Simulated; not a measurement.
Reactions of H₈OSi₃ (`[SiH3]O[SiH2][SiH3]`).

Program: an electronic-structure code. Geometries: PBE0-D4/def2-TZVP. ΔE: electronic, gas phase. CCSD(T)/CBS is the MP2 limit (def2-TZVPP, def2-QZVPP) plus CCSD(T) − MP2 in def2-TZVPP, frozen cores. This one scheme is used for every species, atoms too. DFT in def2-TZVPP. B3LYP here is the variant with VWN-RPA as its local correlation; programs differ in this. Open shells (•) are unrestricted, without spin–orbit coupling. Spin–orbit coupling would lower the free atoms: a little for F. Elements past krypton have def2 core potentials. Bonds to Br, Cd, Ge, In are less sure, by a few kJ/mol each and by 10 to 20 or more in all where they break to atoms, as the def2 sets lack core-valence functions. Scalar relativity is left out up to krypton. One conformer a species, not always the lowest.

| reaction | B3LYP-D4 (kJ/mol) | r2SCAN-D4 (kJ/mol) |
| --- | --- | --- |
| `[SiH3]O[SiH2][SiH3]` + `SC[NH][GeH3]` → `[SiH3][SiH2][NH][GeH3]` + `[SiH3]OCS` | 71 | 70 |
| `[SiH3]O[SiH2][SiH3]` + `[NH2][AlH][OH]` → `[NH2][AlH][O][SiH2][SiH3]` + silanol | -7 | -8 |
| `[SiH3]O[SiH2][SiH3]` + `N#CO` → `N#CO[SiH3]` + disiloxane | -95 | -88 |
| `[SiH3]O[SiH2][SiH3]` + CH₃OH → `CO[SiH2]O[SiH3]` + SiH₄ | -121 | -117 |
| `[SiH3]O[SiH2][SiH3]` + F• → `[SiH3]O[SiH][SiH3]`• + H–F | -193 | -201 |
| `[SiH3]O[SiH2][SiH3]` + `[NH2][In]([OH])[SH]` → `[NH2][In]([SH])[O][SiH3]` + `O[SiH2][SiH3]` | 2 | -2 |
| `[SiH3]O[SiH2][SiH3]` + `[OH][Cd][Br]` → `[SiH3][O][Cd][Br]` + `O[SiH2][SiH3]` | 3 | -1 |
| `[SiH3]O[SiH2][SiH3]` + `O[SiH](Cl)Cl` → `O[Si]([SiH3])(Cl)Cl` + disiloxane | -5 | -2 |
| `[SiH3]O[SiH2][SiH3]` + `BNC` → `BN(C)[SiH2][SiH3]` + silanol | 69 | 65 |
| `[SiH3]O[SiH2][SiH3]` + H–F → `F[SiH2][SiH3]` + silanol | -21 | -26 |

Q: Give the CCSD(T)/CBS values in the same order. (Best estimate.)

A: The calculation gave: 71, -7, -97, -122, -198, -3, 0, -4, 62, -19 kJ/mol.

Largest T1 diagnostic: 0.015, for `[NH2][In]([OH])[SH]`.

Wall times of runs on species here (2 to 15 atoms): PBE0-D4/def2-TZVPP single point (25 runs), 0.15 to 15 s each on 2 to 4 threads; r2SCAN-D4/def2-TZVPP single point (25 runs), 0.5 to 23 s each on 2 to 4 threads; PBE0-D4/def2-TZVP relaxation (25 runs), 0.76 s to 3.1 min each on 2 to 4 threads, plus one NVIDIA H100 GPU for one of the runs; PBE0-D4/def2-TZVP vibrational analysis (21 runs), 1.2 s to 4.5 min each on 2 to 4 threads. They ran on various AMD EPYC, Arm Neoverse and Intel Xeon processors (where recorded). Some hosts and some GPUs were shared, so the times are rough. The program was a development build.
